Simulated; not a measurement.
A set of 12 reactions (redistribution), with CCSD(T)/CBS values in kJ/mol:

| reaction | ΔE |
| --- | --- |
| `O[SiH]([SiH3])Cl` + `C[O][Cd][NH2]` → `[NH2][Cd][O][SiH3]` + `C[SiH](O)Cl` | -235.1 |
| `[CH3][Ge]([OH])([F])[F]` + `[Cl][GaH][Cl]` → `[CH3][Ge]([OH])([F])[Cl]` + `[F][GaH][Cl]` | 28.0 |
| `O[SiH2][SiH2]P` + `BBCOC` → `COC[SiH2]P` + `BB[SiH2]O` | -0.1 |
| `O[SiH2]N[SiH](O)Cl` + `CO[SiH2]N` → `N[SiH](O)Cl` + `CO[SiH2]N[SiH2]O` | -2.1 |
| `[F][GeH2][AlH2]` + `[SiH3]C[Se][SiH3]` → `[F][GeH]([AlH2])[SiH3]` + `[SiH3]C[SeH]` | 39.4 |
| `N[SiH](S)CCl` + `[SH][In]([Br])[Br]` → `N[SiH2]CCl` + `S[S][In]([Br])[Br]` | 123.4 |
| `[CH3][Al]([SiH3])[Br]` + `[SiH3][O][GeH3]` → `[CH3][Al]([SiH3])[O][SiH3]` + `[GeH3][Br]` | -34.2 |
| `[F][W](=[S])(=[S])[Cl]` + `[OH][SnH]([OH])[Cl]` → `[OH][W]([F])(=[S])=[S]` + `[OH][SnH]([Cl])[Cl]` | -37.3 |
| `C[SiH](F)BS` + `F[SiH2][S][AlH2]` → `[AlH2][S]BS` + `C[SiH](F)[SiH2]F` | 17.5 |
| `[CH3][Sn][OH]` + `C[NH][Al]([F])[Cl]` → `[OH][Sn][F]` + `C[NH][Al]([CH3])[Cl]` | 37.6 |
| `[CH3][Sc]([NH2])[NH2]` + `[NH2][Mo](=[O])(=[O])[F]` → `[NH2][Sc]([NH2])[F]` + `[CH3][Mo]([NH2])(=[O])=[O]` | -128.6 |
| `C[CH](C)[AlH][Cl]` + `BCO[SiH3]` → `BC[O][AlH][Cl]` + `CC(C)[SiH3]` | -61.1 |

Isolated molecules relaxed with PBE0-D4/def2-TZVP; ΔE leaves out vibrations. CBS: MP2 limit from def2 TZ/QZ plus the TZ coupled-cluster correction, frozen cores. This one scheme is used for every species. DFT in def2-TZVPP. def2 core potentials past Kr. For Br, Cd, Ga, Ge, In, Mo, Sc, Se, Sn, W outer-core shells are correlated without core-valence functions, which leaves a few kJ/mol of doubt a bond. Scalar relativity is left out up to krypton. One conformer a species, not always the lowest. Close contacts that the SMILES don't draw, and that count in the energies: H···B 1.34 Å in `BB[SiH2]O`.

Give the mean, mean absolute and largest difference (level minus CCSD(T)/CBS, kJ/mol) for: PBE-D4, r2SCAN-D4, ωB97X-V, ωB97M-V, B2PLYP, r2SCAN, PBE0, HF/def2-TZVPP, MP2/def2-TZVPP, SCS-MP2/def2-TZVPP, CCSD/def2-TZVPP, CCSD(T)/def2-TZVPP, MP2/def2-QZVPP, MP2/CBS(def2). (Estimate.)

The program gave:
```tsv
level	mean	mean absolute	largest
PBE-D4	-2.3	9.5	35.9
r2SCAN-D4	-1.6	4.6	9.6
ωB97X-V	0.3	5.0	17.7
ωB97M-V	-1.3	2.6	-10.4
B2PLYP	0.1	3.4	15.1
r2SCAN	-1.6	4.6	9.5
PBE0	-0.6	5.7	20.9
HF/def2-TZVPP	6.9	13.1	85.9
MP2/def2-TZVPP	0.5	5.9	17.0
SCS-MP2/def2-TZVPP	1.7	4.2	11.5
CCSD/def2-TZVPP	1.4	4.3	18.6
CCSD(T)/def2-TZVPP	0.5	2.5	7.7
MP2/def2-QZVPP	0.1	5.5	17.3
MP2/CBS(def2)	0.0	5.4	17.1
```

The largest T1 diagnostic in the set is 0.025, for `[CH3][Mo]([NH2])(=[O])=[O]` (customary mark 0.02).

CCSD(T)/CBS is a level of theory with its own doubt, and the functionals carry their triple-zeta basis error, so these figures describe this set and don't rank the functionals.

Wall times of runs on species here (4 to 15 atoms): PBE-D4/def2-TZVPP single point (48 runs), 0.65 to 6.5 s each on 2 to 4 threads, plus one NVIDIA H100 GPU for 2 of the runs; wB97X-V/def2-TZVPP single point (48 runs), 1.7 to 23 s each on 2 to 4 threads, plus one NVIDIA H100 GPU for 2 of the runs; MP2/def2-QZVPP single point (44 runs), 4 to 36 s each on 2 to 4 threads, plus one NVIDIA H100 GPU for 4 of the runs; PBE0-D4/def2-TZVP vibrational analysis (36 runs), 15 s to 3.3 min each on 2 to 4 threads, plus one NVIDIA H100 GPU for 2 of the runs. They ran on various AMD EPYC, Arm Neoverse and Intel Xeon processors (where recorded). Some hosts and some GPUs were shared, so the times are rough. The program was a development build.
